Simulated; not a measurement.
Values are calculated unless marked as measured or tabulated.
Ge3+, configuration [Ar] 3d10 4s1. Code: a radial shooting solver on a logarithmic mesh with Libxc functionals. Model: non-relativistic Kohn-Sham, exchange-only LDA, spin-polarised, spherical densities, point nucleus; open shells are filled with parallel spins first.

Local quantities along the radius. ELF = 1/(1 + alpha^2) is the electron localisation function; alpha = (tau - tau_W)/tau_unif compares the Pauli kinetic energy density with that of the uniform gas (summed over spins).

```
   r/bohr * ELF (the largest magnitude, 1, reaches the edge; | marks zero)
 0.001787 |                                                      *
 0.002048 |                                                      *
 0.002327 |                                                      *
 0.002666 |                                                      *
  0.00303 |                                                      *
 0.003444 |                                                      *
 0.003946 |                                                      *
 0.004485 |                                                      *
 0.005097 |                                                      *
 0.005839 |                                                      *
 0.006637 |                                                      *
 0.007604 |                                                      *
 0.008642 |                                                      *
 0.009822 |                                                      *
  0.01125 |                                                      *
  0.01279 |                                                      *
  0.01454 |                                                      *
  0.01665 |                                                      *
  0.01893 |                                                      *
  0.02169 |                                                      *
  0.02465 |                                                     *
  0.02801 |                                                     *
  0.03209 |                                                   *
  0.03648 |                                                 *
  0.04179 |                                            *
   0.0475 |                                     *
  0.05398 |                            *
  0.06185 |                   *
  0.07029 |               *
  0.07989 |               *
  0.09153 |                   *
    0.104 |                          *
   0.1192 |                                  *
   0.1355 |                                        *
    0.154 |                                          *
   0.1764 |                                          *
   0.2005 |                                       *
   0.2278 |                               *
    0.261 |                   *
   0.2967 |             *
   0.3399 |             *
   0.3863 |                    *
   0.4391 |                              *
    0.503 |                                      *
   0.5717 |                                         *
    0.655 |                                         *
   0.7444 |                                        *
   0.8461 |                                   *
   0.9694 |                            *
    1.102 |                    *
    1.252 |             *
    1.435 |         *
     1.63 |         *
    1.868 |             *
    2.123 |                    *
    2.413 |                            *
    2.765 |                                   *
    3.142 |                                      *
    3.571 |                                       *
    4.091 |                                    *
     4.65 |                              *
    5.327 |                  *
```

On this mesh the ELF has minima near r = 0.080, 0.30, 1.4 bohr, which separate the shells, and maxima near 0.15 (0.79), 0.66 (0.77), 3.6 (0.72).

Run time: the calculation behind this needed 0.24 s (wall time) on one thread of Arm Neoverse N1. The host was shared with other jobs, which can slow a run.
